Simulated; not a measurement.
The numbers below are computed, except where a source is named.
Ra XXXIII, configuration [Kr] 4d10 4f10 (the NIST ground configuration).

Level of theory: scalar-relativistic Kohn-Sham, SCAN, spin-polarised, spherical densities, finite nucleus; open shells are filled with parallel spins first (spin-orbit coupling, left out, can overturn this in heavy ions); meta-GGA in the generalised Kohn-Sham scheme; Fermi nuclear charge, rms radius 5.7211 fm (a radial shooting solver on a logarithmic mesh with Libxc functionals).

Energy parts (eV):
| part | energy |
|---|---|
| total | -665511.62 |
| kinetic | 770490.26 |
| electron-nucleus | -1614165.85 |
| Hartree | 188959.07 |
| exchange-correlation | -10795.09 |

Orbitals (lengths in bohr, moments of r in powers of bohr; <r^-3> diverges for s and p1/2; r(max) is where P^2 peaks):
1s up: occ. 1; eigenvalue (eV) -105297.7; r(max) 0.008783; <1/r> 113.5; <r> 0.01456
1s down: occ. 1; eigenvalue (eV) -105297.7; r(max) 0.008783; <1/r> 113.5; <r> 0.01456
2s up: occ. 1; eigenvalue (eV) -20241.15; r(max) 0.05161; <1/r> 26.75; <r> 0.06116
2s down: occ. 1; eigenvalue (eV) -20240.78; r(max) 0.05161; <1/r> 26.75; <r> 0.06116
2p up: occ. 3; eigenvalue (eV) -17223.73; r(max) 0.04363; <1/r> 22.84; <r> 0.05637; <r^-3> 39460
2p down: occ. 3; eigenvalue (eV) -17223.42; r(max) 0.04362; <1/r> 22.84; <r> 0.05637; <r^-3> 39460
3s up: occ. 1; eigenvalue (eV) -5808.725; r(max) 0.1456; <1/r> 9.915; <r> 0.1574
3s down: occ. 1; eigenvalue (eV) -5803.664; r(max) 0.1455; <1/r> 9.924; <r> 0.1573
3p up: occ. 3; eigenvalue (eV) -4956.000; r(max) 0.1472; <1/r> 8.801; <r> 0.1606; <r^-3> 9456
3p down: occ. 3; eigenvalue (eV) -4950.338; r(max) 0.1472; <1/r> 8.810; <r> 0.1605; <r^-3> 9477
3d up: occ. 5; eigenvalue (eV) -4164.672; r(max) 0.1203; <1/r> 8.197; <r> 0.1459; <r^-3> 1090
3d down: occ. 5; eigenvalue (eV) -4159.863; r(max) 0.1203; <1/r> 8.205; <r> 0.1457; <r^-3> 1092
4s up: occ. 1; eigenvalue (eV) -2157.184; r(max) 0.3223; <1/r> 4.404; <r> 0.3363
4s down: occ. 1; eigenvalue (eV) -2147.827; r(max) 0.3225; <1/r> 4.396; <r> 0.3367
4p up: occ. 3; eigenvalue (eV) -1868.157; r(max) 0.3406; <1/r> 3.956; <r> 0.3567; <r^-3> 2594
4p down: occ. 3; eigenvalue (eV) -1859.311; r(max) 0.3408; <1/r> 3.947; <r> 0.3572; <r^-3> 2581
4d up: occ. 5; eigenvalue (eV) -1561.831; r(max) 0.3414; <1/r> 3.622; <r> 0.3648; <r^-3> 279.9
4d down: occ. 5; eigenvalue (eV) -1552.870; r(max) 0.3417; <1/r> 3.613; <r> 0.3656; <r^-3> 278.1
4f up: occ. 7; eigenvalue (eV) -1240.918; r(max) 0.2930; <1/r> 3.334; <r> 0.3510; <r^-3> 64.77
4f down: occ. 3; eigenvalue (eV) -1230.646; r(max) 0.2934; <1/r> 3.326; <r> 0.3521; <r^-3> 64.49

The highest occupied level is 4f down at -1230.6 eV. The electron density at the nucleus is 4.839e+06 e/bohr^3 (large components only). Summed over all electrons, <r^2> = 4.585 bohr^2, which gives a Langevin (diamagnetic) susceptibility term of -3.63 x 10^-6 cm^3/mol. Spin moment in Bohr magnetons: 4. The density falls to 0.001 e/bohr^3 at r = 1.12 bohr.

Time and hardware: the calculation behind this took 0.17 s (wall time) on one thread (processor not recorded).
